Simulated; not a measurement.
The numbers below are computed, except where a source is named.
Correlation energies from several functionals, in hartree. Species: Ca2+ [Ar]; Po+ [Hg] 6p3; Ag [Kr] 4d10 5s1; Kr [Kr]; H 1s1. Level of theory: non-relativistic Kohn-Sham, exchange-only B88, spin-polarised, spherical densities, point nucleus (a radial shooting solver on a logarithmic mesh with Libxc functionals). Every spin shell is full or empty, so the densities are truly spherical. Functionals are evaluated on that one density, not self-consistently.

functional      Ca2+      Po+       Ag       Kr           H
PW92         -1.5123  -8.6961  -4.4387  -3.2670   -0.021969
VWN5         -1.5193  -8.7316  -4.4584  -3.2816   -0.021929
PZ           -1.5095  -8.7024  -4.4362  -3.2652   -0.022110
Wigner      -0.94668  -4.4272  -2.4899  -1.9078           0
PBE         -0.73949  -5.1281  -2.4696  -1.7615  -0.0056752
PBEsol      -0.85772  -5.7378  -2.7974  -2.0118  -0.0076321
P86         -0.84189  -5.7625  -2.7989  -2.0040  -0.0023473
AM05         -1.3766  -8.2036  -4.1302  -3.0188   -0.019187
OP (B88)    -0.76764  -4.4133  -2.2924  -1.6878           0
TPSS        -0.74392  -5.1237  -2.4705  -1.7651           0
revTPSS     -0.75973  -5.1664  -2.5015  -1.7924           0
SCAN        -0.72414  -5.1575  -2.4741  -1.7585           0
Tao-Mo      -0.68532  -5.0136  -2.3833  -1.6828           0

Run times: 5 timed runs behind this took 0.05 to 0.3 s of wall time each (median 0.18 s), on one thread (processor not recorded).
